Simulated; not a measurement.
Dipole-allowed excitations along the series with 80 electrons in [Hg]. All-electron calculation, scalar-relativistic Kohn-Sham, PBE, spin-polarised, spherical densities, finite nucleus; Fermi nuclear charge, rms radius of each element as measured or else 0.836 A^(1/3) + 0.57 fm. Program: a radial shooting solver on a logarithmic mesh with Libxc functionals. Time-dependent linear response with the Hartree and adiabatic LDA kernel, continuum included through the Sternheimer equations, no spin-orbit coupling, so fine structure and intercombination lines are absent. Lines are the poles of the dipole polarisability below minus the highest occupied eigenvalue, found on a grid refined at the orbital gaps; the lowest seven at most are given, and weak or close lines can be missed. The first line takes the name of the lowest orbital gap if no other gap lies below it; otherwise a line is named after a gap within 0.6 % of it, if that gap stands alone.

species  -e(HOMO) (eV)  lowest orbital gap (eV)  first line (eV)     f  strongest line (eV)  its f  static alpha (bohr^3)
At5+            68.898             6s-6p 16.659   18.871 (6s-6p)  1.69            the first   1.69                  5.685
Rn6+            85.135             6s-6p 18.875   21.291 (6s-6p)  1.73  76.738 (unassigned)   3.94                  4.585
Fr7+            102.51             6s-6p 21.156   23.762 (6s-6p)  1.76            the first   1.76                  3.770

Time and hardware: 3 timed runs behind this needed 11 to 14 s of wall time each, on one thread (processor not recorded).
